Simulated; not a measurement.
Consider the substitution at a C–Cl bond: `CO[SiH2]CCl` + NH₃ → `CO[SiH2]CN` + HCl.

Program: an electronic-structure code. Geometries: PBE0-D4/def2-TZVP. ΔE: electronic, gas phase. CCSD(T)/CBS adds triple-zeta CCSD(T) − MP2 to the extrapolated MP2 energy (def2 sets, frozen cores). This one scheme is used for every species. DFT in def2-TZVPP. Each species was taken in one conformer, which may not be the lowest.

| species | PBE energy (Eh) |
| --- | --- |
| `CO[SiH2]CCl` | -904.92265 |
| NH₃ | -56.51059 |
| `CO[SiH2]CN` | -500.79794 |
| HCl | -460.62738 |

Work out ΔE.

ΔE = (-500.79794) + (-460.62738) − (-904.92265) − (-56.51059) = 0.00792 Eh = +20.8 kJ/mol. CCSD(T)/CBS gives +23.1 kJ/mol.

Largest T1 diagnostic among the species: 0.010.

Wall times of runs on species here: CCSD(T)/def2-TZVPP single point (4 runs), 0.25 s to 6.1 min each. They ran on 2 to 4 threads of various AMD EPYC and Arm Neoverse processors (where recorded). Some shared hosts; development build.
